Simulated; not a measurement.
Fractional charge and spin in the 6p shell of mendelevium: the spin-up occupation runs from 2 to 3 and the spin-down occupation from 2 to 3; the fullest corner is Md2+, [Hg] 5f(up 6.5, down 6.5) 6p(up 3, down 3). Method: scalar-relativistic Kohn-Sham, SCAN, spin-polarised, spherical densities, finite nucleus; meta-GGA in the generalised Kohn-Sham scheme; Fermi nuclear charge, rms radius of each element as measured or else 0.836 A^(1/3) + 0.57 fm; computed with a radial shooting solver on a logarithmic mesh with Libxc functionals. Energy (eV) above the fullest corner. The planes named below are the two flat planes that join the four corners, with an edge along up + down = one added electron.

down \ up,2,2.5,3
2,106.886,75.127,46.719
2.5,75.127,46.804,21.759
3,46.719,21.759,0.000

Corners above the fullest one (they belong to Md3+ and the next ion): (up 3, down 2) 46.719 eV, (up 2, down 3) 46.719 eV, (up 2, down 2) 106.89 eV. With half an added electron in each spin the energy lies 0.084 eV from the planes, and with half an added electron in spin up alone -1.675 eV. The planes are only a guide here: the flat-plane condition holds for ground states with one frontier orbital, while this shell lies below other occupied shells, so the corners above the fullest one are inner-hole states and not the ground states of those ions.

Run times: 6 timed runs behind this took 0.27 to 0.29 s of wall time each (median 0.28 s), on one thread (processor not recorded).
